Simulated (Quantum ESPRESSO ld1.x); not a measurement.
Values are calculated unless marked as measured or tabulated.
U4+, 88 electrons, occupied as [Xe] 4f14 5d10 5f2 6s1 6p6 7p1 (not the ground configuration). Code: ld1.x of Quantum ESPRESSO 7.5. Model: scalar-relativistic Kohn-Sham, LDA (Slater exchange, Perdew-Zunger correlation), spin-polarised, spherical densities, point nucleus; open shells are filled with parallel spins first.

Normalised radial functions P(r) = r R(r), r in bohr:

r,5f down,6d up,7p up
0.002638,0.0000,0.0001,0.0054
0.003604,0.0000,0.0003,0.0088
0.004923,0.0000,0.0007,0.0141
0.006726,0.0000,0.0015,0.0222
0.009262,0.0001,0.0034,0.0343
0.01265,0.0003,0.0075,0.0502
0.01729,0.0009,0.0158,0.0687
0.02381,0.0027,0.0324,0.0848
0.03252,0.0076,0.0610,0.0866
0.04443,0.0202,0.1046,0.0593
0.06119,0.0509,0.1570,-0.0073
0.08359,0.1131,0.1866,-0.0883
0.1142,0.2201,0.1438,-0.1202
0.156,0.3604,-0.0047,-0.0376
0.2149,0.4677,-0.2004,0.1203
0.2935,0.4140,-0.2500,0.1580
0.401,0.1188,-0.0319,-0.0296
0.5522,-0.3665,0.3090,-0.2388
0.7544,-0.7915,0.3839,-0.1306
1.031,-0.9493,0.0307,0.2272
1.419,-0.8046,-0.5087,0.3726
1.939,-0.5080,-0.7794,0.0204
2.649,-0.2277,-0.6384,-0.5007
3.619,-0.0651,-0.3099,-0.6490
4.984,-0.0095,-0.0763,-0.3539
6.809,-0.0006,-0.0081,-0.0824
9.302,0.0000,-0.0003,-0.0068

5f down (empty): eigenvalue -45.494 eV, 1 radial node at r = 0.437 bohr, <r> = 1.28 bohr, 90 % of the charge inside 2.00 bohr. 6d up (empty): eigenvalue -37.269 eV, 3 radial nodes at r = 0.155, 0.413, 1.05 bohr, <r> = 2.25 bohr, 90 % of the charge inside 3.24 bohr. 7p up: eigenvalue -26.386 eV, 5 radial nodes at r = 0.0595, 0.169, 0.387, 0.852, 1.96 bohr, <r> = 3.50 bohr, 90 % of the charge inside 4.86 bohr.

The calculation behind this took 1.2 s of wall time on one thread (processor not recorded).
